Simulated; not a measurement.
Steps of a relaxation of CF2GeN (`N#[C][Ge]([F])[F]`) radical with UKS PBE-D4/def2-SVP.

```sh
$ dft run in.yaml --threads 2 --pin off --events-out ev --progress --plain --max-ram 32768MiB --backend cpu
```

```yaml
crystal:
  periodic: [false, false, false]
  atoms:
    - {symbol: N, position_ang: [1.184700, -1.344000, 1.557900]}
    - {symbol: C, position_ang: [0.658300, -0.729400, 0.658500]}
    - {symbol: Ge, position_ang: [-0.147000, 0.212200, -0.805900]}
    - {symbol: F, position_ang: [-1.756200, -0.142200, -0.875300]}
    - {symbol: F, position_ang: [0.110100, 1.929700, -0.576700]}
basis:
  gaussian: {orbitals: def2-SVP}
magnetization: {spin_polarized: true, initial_magnetization: 1}
hamiltonian: {xc: pbe, dispersion: d4}
relax: {f_tol: 0.03, max_steps: 200}
```

Positions (Å) and forces (eV/Å) along the path, 5 of 5 steps:

```xyz
5
step=1 energy=-64448.8909 eV
N     1.185   -1.344    1.558   -1.440    1.723   -2.699
C     0.658   -0.729    0.658    1.465   -1.845    3.283
Ge   -0.147    0.212   -0.806    3.666    0.696   -0.885
F    -1.756   -0.142   -0.875   -3.499   -0.596    0.101
F     0.110    1.930   -0.577   -0.191    0.023    0.200
5
step=2 energy=-64449.1308 eV
N     1.144   -1.285    1.544   -0.059    0.086   -0.158
C     0.655   -0.712    0.641    0.191   -0.283    0.272
Ge   -0.097    0.183   -0.908    1.302    0.605    0.091
F    -1.769   -0.143   -0.821   -1.360   -0.225   -0.020
F     0.116    1.883   -0.497   -0.075   -0.184   -0.186
5
step=3 energy=-64449.1717 eV
N     1.170   -1.328    1.555    0.098   -0.101    0.079
C     0.674   -0.734    0.673   -0.148    0.136   -0.034
Ge   -0.087    0.198   -0.864    0.228    0.206   -0.090
F    -1.801   -0.130   -0.854   -0.143   -0.021    0.044
F     0.093    1.920   -0.551   -0.035   -0.220    0.000
5
step=4 energy=-64449.1746 eV
N     1.164   -1.324    1.553    0.041   -0.038    0.012
C     0.670   -0.728    0.670   -0.052    0.051   -0.017
Ge   -0.078    0.198   -0.880   -0.016    0.037    0.037
F    -1.798   -0.130   -0.843    0.025    0.001   -0.013
F     0.092    1.910   -0.542    0.002   -0.050   -0.019
5
step=5 energy=-64449.1753 eV
N     1.171   -1.327    1.550    0.017   -0.012   -0.019
C     0.666   -0.726    0.676   -0.030    0.024    0.021
Ge   -0.080    0.199   -0.874    0.008   -0.014    0.001
F    -1.800   -0.130   -0.848    0.006    0.004   -0.002
F     0.093    1.910   -0.545   -0.002   -0.002   -0.001
```

It took 9.5 s on 2 threads of a server CPU on a shared host, with 0.22 GiB of host memory at the peak.
